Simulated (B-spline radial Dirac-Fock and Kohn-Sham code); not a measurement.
ΔSCF core binding energies without Breit or QED terms, calculated with a B-spline atomic structure program.

A sound run for the Mt atom, 1s2 2s2 2p6 3s2 3p6 3d10 4s2 4p6 4d10 4f14 5s2 5p6 5d10 5f14 6s2 6p6 6d7 7s2 (predicted ground configuration): The ground state converged in 10 iterations, with total energy -43925.67539 Ha, virial ratio 1.72252 and highest orbital energy -9.55 eV. ΔSCF binding energies: K (1s) 178677.9 eV, L3 (2p3/2) 25644.6 eV, M5 (3d5/2) 5744.8 eV.

A second run, with one unsound setting: The ground state converged in 15 iterations, with total energy -50659.19246 Ha, virial ratio 1.32891 and highest orbital energy -5.60 eV. ΔSCF binding energies: K (1s) 130393.4 eV, L3 (2p3/2) 33645.4 eV, M5 (3d5/2) 5209.8 eV.

```
iter   energy (Ha)        error
   1   -49919.40792084  3.50e+01
   2   -49811.44964380  8.39e+00
   3   -50621.55654227  2.43e+00
   4   -50655.14111159  1.07e+00
   5   -50537.31964516  1.26e+00
   6   -50625.20303100  1.34e+00
   7   -50647.52539931  6.98e-01
   8   -50656.55594474  2.75e-01
   9   -50658.81920232  9.58e-02
  15   -50659.19245929  1.04e-06
```

**Question.** Which fault fits the second run best?
A. speed of light below Z
B. tolerance below the noise
C. nuclear radius in wrong units
D. spline order too low

**Answer.** A. The input had c_factor = 0.4276: c_factor makes c so small that Zα exceeds 1, so any numbers that come out have no meaning.
